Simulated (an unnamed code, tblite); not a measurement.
Removing and adding an electron: InEt2(NMe2) (C₆H₁₆InN). The state is a singlet with charge 0. Geometry: PBE0-D4/def2-SVP. The unnamed code, gas phase; energy differences of separate SCF runs; the oxidised species was run as a doublet alone; the reduced species was run as a doublet alone.

| atom | x (Å) | y (Å) | z (Å) |
| --- | --- | --- | --- |
| In1 | -0.090 | -0.595 | 0.257 |
| C2 | 1.791 | -1.642 | 0.578 |
| C3 | 2.484 | -2.061 | -0.715 |
| H4 | 1.597 | -2.516 | 1.221 |
| H5 | 2.434 | -0.963 | 1.162 |
| H6 | 3.448 | -2.563 | -0.519 |
| H7 | 1.874 | -2.764 | -1.306 |
| H8 | 2.700 | -1.199 | -1.368 |
| C9 | -2.196 | -1.037 | 0.576 |
| C10 | -2.832 | -0.214 | 1.693 |
| H11 | -2.299 | -2.115 | 0.775 |
| H12 | -2.706 | -0.847 | -0.384 |
| H13 | -3.907 | -0.440 | 1.807 |
| H14 | -2.361 | -0.408 | 2.671 |
| H15 | -2.750 | 0.869 | 1.509 |
| N16 | 0.194 | 1.275 | -0.549 |
| C17 | -0.881 | 2.141 | -0.935 |
| C18 | 1.488 | 1.848 | -0.781 |
| H19 | -0.874 | 3.104 | -0.379 |
| H20 | -1.860 | 1.669 | -0.753 |
| H21 | -0.844 | 2.408 | -2.014 |
| H22 | 2.291 | 1.163 | -0.466 |
| H23 | 1.662 | 2.085 | -1.854 |
| H24 | 1.636 | 2.801 | -0.227 |

In the def2 sets In takes a core potential; there is no spin–orbit coupling. The xTB rows come from tblite. B3LYP takes the VWN-RPA correlation. HOMO above LUMO, or a gap near zero within one spin, warns that the state may not be the lowest or that an electron is smeared out.

```
             level  −HOMO (eV)  vertical IE (eV)  −LUMO (eV)  vertical EA (eV)  HOMO–LUMO gap (eV)  IE − EA (eV)                       remarks
          GFN1-xTB        8.82             11.91        5.49              3.12                3.34          8.79                             –
B3LYP-D4/def2-TZVP        5.38              7.31        0.97             -0.38                4.41          7.69  HOMO above zero (-1 doublet)
 PBE0-D4/def2-TZVP        5.55              7.19        0.71             -0.45                4.83          7.64  HOMO above zero (-1 doublet)
```

Estimate the rows for GFN2-xTB, PBE-D4/def2-TZVP.


```csv
level,−HOMO (eV),vertical IE (eV),−LUMO (eV),vertical EA (eV),HOMO–LUMO gap (eV),IE − EA (eV),remarks
GFN2-xTB,8.35,11.46,6.34,3.76,2.01,7.70,–
PBE-D4/def2-TZVP,4.41,7.20,1.39,-0.37,3.02,7.57,"HOMO above zero (-1 doublet), gap within one spin near zero (+1 doublet)"
```

   A HOMO above zero means that the electron is unbound at that level or that self-interaction error raises the level; the energy of removing that electron tells which. Raw xTB energy differences between charge states are shifted by several eV; the methods need an empirical correction for them. Sets without diffuse functions give affinities that are too small. A negative affinity means that the extra electron isn't bound; its size then hangs on the basis.

Wall time of the runs with 24 atoms in the input: PBE-D4/def2-TZVP single point in the unnamed code (3 runs), 3.2 to 9 s each on 4 threads; B3LYP-D4/def2-TZVP single point in the unnamed code (3 runs), 6.5 to 20 s each on 4 threads; PBE0-D4/def2-TZVP single point in the unnamed code (3 runs), 6.5 to 23 s each on 4 threads. They ran on Intel Xeon 6975P-C. The hosts were shared, and the unnamed code was a development build.
